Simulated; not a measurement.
All-electron atom: Cr III in [Ar] 3d4 (the NIST ground configuration). All-electron calculation, scalar-relativistic Kohn-Sham, PBEsol, spin-unpolarised, spherical densities, point nucleus. Program: a radial shooting solver on a logarithmic mesh with Libxc functionals.

Local quantities along the radius. ELF = 1/(1 + alpha^2) is the electron localisation function; alpha = (tau - tau_W)/tau_unif compares the Pauli kinetic energy density with that of the uniform gas. tau is taken from the large components.

```
   r/bohr * ELF (the largest magnitude, 1, reaches the edge; | marks zero)
 0.002737 |                                                      *
 0.003592 |                                                      *
 0.004677 |                                                      *
 0.006139 |                                                      *
 0.008059 |                                                      *
  0.01058 |                                                      *
  0.01388 |                                                      *
  0.01808 |                                                      *
  0.02373 |                                                      *
  0.03115 |                                                      *
  0.04088 |                                                    *
  0.05366 |                                               *
  0.07044 |                              *
  0.09172 |               *
   0.1204 |                 *
    0.158 |                                 *
   0.2074 |                                            *
   0.2723 |                                            *
   0.3545 |                         *
   0.4653 |       *
   0.6108 |                       *
   0.8017 |                                          *
    1.052 |                                         *
     1.37 |                             *
    1.799 |          *
    2.361 | *
    3.099 *
    4.067 *
    5.296 *
```

On this mesh the ELF has minima near r = 0.11, 0.47 bohr, which separate the shells, and maxima near 0.24 (0.84), 0.92 (0.80).

Cost: the run behind this took 0.12 s of wall time on one thread (processor not recorded).
